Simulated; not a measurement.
Ge(iPr)Me3 (C6H16Ge), relaxed as a singlet with RKS PBE-D4/def2-SVP, starting from the GFN2-xTB geometry. Force threshold 0.02 eV/Å.

Start:

```xyz
23

C    -0.782   -0.678    0.837
C    -0.121   -2.033    1.049
C    -2.125   -0.841    0.138
C     0.785   -0.103   -2.016
C     2.163    0.777    0.776
C    -0.429    2.373   -0.321
Ge    0.428    0.581   -0.182
H    -0.960   -0.227    1.819
H     0.827   -1.922    1.572
H     0.069   -2.516    0.092
H    -0.763   -2.687    1.639
H    -2.788   -1.480    0.721
H    -2.610    0.124    0.005
H    -1.990   -1.297   -0.841
H     1.431    0.586   -2.552
H    -0.136   -0.208   -2.580
H     1.278   -1.070   -1.983
H     2.005    1.061    1.812
H     2.767    1.546    0.304
H     2.726   -0.151    0.760
H     0.260    3.085   -0.766
H    -0.713    2.745    0.659
H    -1.319    2.335   -0.941
```

Estimate the energy that the relaxation releases and the steps that it takes.

3.8 kcal/mol, in 5 steps; 14 s on 4 threads of Arm Neoverse V1 on a shared host. No frequencies were taken in this run, so the end may be a saddle point.

Does the start keep its bonding?

By distances, no bond broke or formed. The bond that changes most is C1–Ge7, from 2.02 to 2.00 Å (atoms count from 1).

Predict the relaxed structure.


```xyz
23

C    -0.7622   -0.6662    0.8147
C    -0.0866   -2.0254    1.0327
C    -2.1222   -0.8076    0.1205
C     0.7735   -0.1138   -1.9911
C     2.1446    0.7742    0.7859
C    -0.4360    2.3567   -0.3128
Ge    0.4314    0.5884   -0.1774
H    -0.9200   -0.1863    1.8075
H     0.8742   -1.9344    1.5799
H     0.1295   -2.5319    0.0673
H    -0.7365   -2.7128    1.6180
H    -2.8045   -1.4725    0.6949
H    -2.6369    0.1679    0.0003
H    -2.0171   -1.2529   -0.8923
H     1.4408    0.5717   -2.5509
H    -0.1716   -0.2159   -2.5608
H     1.2610   -1.1080   -1.9452
H     1.9748    1.1175    1.8263
H     2.7956    1.5149    0.2797
H     2.6864   -0.1918    0.8227
H     0.2346    3.0801   -0.8187
H    -0.6760    2.7538    0.6940
H    -1.3768    2.2944   -0.8951
```
Bond lengths: 4 × C–Ge 1.97 to 2.00 Å; 2 × C–C 1.53 Å; 16 × C–H 1.11 Å.
